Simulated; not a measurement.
Reactions of C₃H₆O₂ (`OCC1CO1`).

Gas-phase electronic energies from the program, PBE0-D4/def2-TZVP geometries. CCSD(T)/CBS adds triple-zeta CCSD(T) − MP2 to the extrapolated MP2 energy (def2 sets, frozen cores). This one scheme is used for every species, atoms too. DFT in def2-TZVPP. No spin–orbit coupling; open shells (•) take unrestricted orbitals. Spin–orbit coupling would lower the free atoms: a little for C, O. Bonds to Se are less sure, by a few kJ/mol each and by 10 to 20 or more in all where they break to atoms, as the def2 sets lack core-valence functions. Scalar relativity is left out up to krypton. Each species was taken in one conformer, which may not be the lowest.

```csv
reaction,CCSD(T)/CBS(def2) (kcal/mol)
`OCC1CO1` + H₂Se → `[SeH]C1CO1` + CH₃OH,?
`OCC1CO1` → `C=C(O)CO`,-17.1
`OCC1CO1` + `[SiH3]CS` → `OCSC[SiH3]` + `C1CO1`,3.4
`OCC1CO1` → `CC=C(O)O`,-22.6
`OCC1CO1` → 3 C• + 6 H• + 2 O•,1047.5
```

Problem. Fill in the missing values. (Best estimate.)

Solution. The program gave: `OCC1CO1` + H₂Se → `[SeH]C1CO1` + CH₃OH: +8.7 kcal/mol.

Largest T1 diagnostic: 0.012, for `C=C(O)CO`.

Wall-clock times of runs on species here (3 to 13 atoms): PBE0-D4/def2-TZVPP single point (9 runs), 0.56 to 3.3 s each; PBE0-D4/def2-TZVP vibrational analysis (8 runs), 4.5 s to 2.7 min each. They ran on 2 to 4 threads of various AMD EPYC, Arm Neoverse and Intel Xeon processors (where recorded). Some hosts were shared, and the program was a development build.
